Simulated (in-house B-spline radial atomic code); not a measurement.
Checks on a self-consistent run for Bh III (Bh2+), [Rn] 5f14 6d4 7s1. Method: Dirac-Hartree-Fock, average of configuration, Fermi nucleus of rms radius 5.97332 fm. Calculated with a radial B-spline atomic code at the basis-set limit.

```csv
orbital,q,ε (Eh),<1/r>,<r²>,small-component weight
1s1/2,2,-6256.92330,166.112,0.000165154,0.18328
2s1/2,2,-1252.16476,43.7496,0.00236523,0.044681
2p1/2,2,-1214.27720,43.9811,0.00155936,0.045098
2p3/2,4,-905.69911,27.2043,0.00270742,0.035223
3s1/2,2,-335.18543,15.5169,0.0154947,0.01564
3p1/2,2,-317.50935,15.4777,0.013663,0.015663
3p3/2,4,-243.12026,11.029,0.019616,0.012765
3d3/2,4,-216.07810,10.9087,0.0144737,0.01262
3d5/2,6,-202.73091,10.1796,0.0160053,0.011975
4s1/2,2,-95.47142,6.6146,0.0699945,0.0059746
4p1/2,2,-87.02582,6.51838,0.0684493,0.0058879
4p3/2,4,-66.02187,5.03684,0.0923903,0.0048327
4d3/2,4,-52.90635,4.85935,0.0886538,0.0045896
4d5/2,6,-49.33631,4.60025,0.0957218,0.0043473
5s1/2,2,-24.68052,3.00097,0.280471,0.0021279
5p1/2,2,-20.97038,2.89106,0.294955,0.002021
5p3/2,4,-15.25803,2.33188,0.394848,0.0016125
4f5/2,6,-32.09966,4.3681,0.083589,0.0039764
4f7/2,8,-31.08282,4.27159,0.0867269,0.0038758
5d3/2,4,-9.78865,2.11652,0.460944,0.0013743
5d5/2,6,-8.93807,2.01116,0.499471,0.0012814
6s1/2,2,-4.84491,1.29237,1.27161,0.00057516
6p1/2,2,-3.52699,1.1847,1.48933,0.00049596
6p3/2,4,-2.41087,0.934058,2.18141,0.00033515
5f5/2,6,-2.54680,1.59713,0.780646,0.00085207
5f7/2,8,-2.38839,1.55376,0.822982,0.00081417
6d3/2,1.6,-0.99995,0.677887,4.11822,0.00017767
6d5/2,2.4,-0.93962,0.634694,4.60539,0.00015508
7s1/2,1,-0.93855,0.482596,7.81319,9.44e-05
```

Electron-electron repulsion V_ee = 14452.2820 hartree.

Problem. What total energy follows from the eigenvalues?

Solution. The eigenvalues count the repulsion twice, so E = Σqε - V_ee = -27316.767 - 14452.282 = -41769.049 hartree; the run printed -41769.049.

Problem. Does the Dirac virial theorem hold?

Solution. For a point nucleus E = -2c²Σq·w, with w the small-component weight. Here Σq·w = 1.1092 and c = 137.0360, so the ratio E/(-2c²Σq·w) is 1.002685; the finite nucleus accounts for the departure from 1.

Problem. What diamagnetic shielding (Lamb formula) and susceptibility (Langevin formula) do the radii give?

Solution. σ = (α²/3)Σq<1/r> = 1056.59/(3·137.036²) = 18755 ppm, and χ = -0.79199×10⁻⁶·Σq<r²> = -48.8×10⁻⁶ cm³/mol with Σq<r²> = 61.622 bohr². Both are non-relativistic formulas without the paramagnetism of open shells; for so heavy an element the full relativistic shielding is larger by tens of per cent and can be twice as large.

Cost: a run of the calculation behind this needed 1.9 s of wall time on one thread (processor not recorded).
